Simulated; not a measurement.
Program: an electronic-structure code.

Input file:

```yaml
crystal:
  lattice:
    - [8.051748, 0.0, 0.0]
    - [0.0, 8.051748, 0.0]
    - [0.0, 0.0, 8.051748]
  atoms:
    - { symbol: C, position: [0.20669558, 0.94702493, 0.66009334] }
    - { symbol: C, position: [0.23587348, 1.10634827, 0.73832997] }
    - { symbol: "N", position: [0.25530665, 1.239049, 0.79571064] }
    - { symbol: H, position: [0.31312036, 0.91954436, 0.5852488] }
    - { symbol: H, position: [0.18940602, 0.85938855, 0.75694886] }
    - { symbol: H, position: [0.09855748, 0.96385111, 0.56876293] }
    - { symbol: C, position: [0.40468917, 0.57120663, 0.89438853] }
    - { symbol: C, position: [0.37775613, 0.57096963, 0.7133526] }
    - { symbol: "N", position: [0.35176463, 0.58287331, 0.57216877] }
    - { symbol: H, position: [0.51024545, 0.65318723, 0.93235899] }
    - { symbol: H, position: [0.28901568, 0.61528491, 0.93790138] }
    - { symbol: H, position: [0.41235908, 0.44479444, 0.9391258] }
    - { symbol: C, position: [0.63664039, 0.52254619, 0.29572599] }
    - { symbol: C, position: [0.52197054, 0.40999842, 0.21869215] }
    - { symbol: "N", position: [0.44065441, 0.29333751, 0.18511059] }
    - { symbol: H, position: [0.67098561, 0.63431746, 0.22653406] }
    - { symbol: H, position: [0.59131079, 0.54403967, 0.41723142] }
    - { symbol: H, position: [0.75494345, 0.44930212, 0.31279781] }
    - { symbol: C, position: [0.24582012, 0.95143175, 0.22241864] }
    - { symbol: C, position: [0.13957905, 0.85114008, 0.12550316] }
    - { symbol: "N", position: [0.06394527, 0.77871178, 0.02574435] }
    - { symbol: H, position: [0.33665879, 1.01136888, 0.1356769] }
    - { symbol: H, position: [0.19080933, 1.06189777, 0.27797069] }
    - { symbol: H, position: [0.3148152, 0.88759496, 0.31711938] }
    - { symbol: C, position: [0.92439172, 0.4362331, 0.87018235] }
    - { symbol: C, position: [0.90835154, 0.29340577, 0.98138162] }
    - { symbol: "N", position: [0.88657093, 0.18938404, 1.07845894] }
    - { symbol: H, position: [0.99899178, 0.5399056, 0.93029232] }
    - { symbol: H, position: [0.99367134, 0.38823895, 0.76371919] }
    - { symbol: H, position: [0.78862139, 0.46706971, 0.84748036] }
    - { symbol: C, position: [0.86183388, 0.00284173, 0.38610321] }
    - { symbol: C, position: [0.74391676, -0.02618871, 0.5185289] }
    - { symbol: "N", position: [0.64613851, -0.04430523, 0.61934346] }
    - { symbol: H, position: [0.95740265, -0.08672929, 0.36056528] }
    - { symbol: H, position: [0.81428821, 0.03708513, 0.26698781] }
    - { symbol: H, position: [0.93041622, 0.11193832, 0.42505369] }
basis:
  ecutwfc: 420.0
kpoints:
  mp_grid: { grid: [1, 1, 1] }
hamiltonian:
  xc: pbesol
scf:
  occupations: { method: fermi_dirac, width: 0.02 }
  lower_state_search: "off"
  max_iter: 52
md:
  timestep: 0.75
  n_steps: 25
  ensemble: langevin
  temperature: 300.0
  initial_velocities: maxwell_boltzmann
  seed: 530953
  friction: 1.0
```

Command:

```bash
$ dft run input.yaml --threads 1 --pin off --max-ram 3072MiB --backend cpu --events-out ev --progress --plain --runs-dir out
```

Problem. What happens when this is run?

Solution. The input was rejected before any iteration.

```
Error: YAML parse error: error: line 56 column 13: unknown variant `langevin`, expected one of nve, nve_milne, nvt_langevin, nvt_nose_hoover, npt_langevin
  --> <input>:56:13
   |
54 |   timestep: 0.75
55 |   n_steps: 25
56 |   ensemble: langevin
   |             ^ unknown variant `langevin`, expected one of nve, nve_milne, nvt_langevin, nvt_nose_hoover, npt_langevin
57 |   temperature: 300.0
58 |   initial_velocities: maxwell_boltzmann
```

The PBEsol dynamics run behind this (36 atoms in its input) lasted 0.03 s of wall time on one thread of Arm Neoverse V2. The host was shared, and the program was a development build.
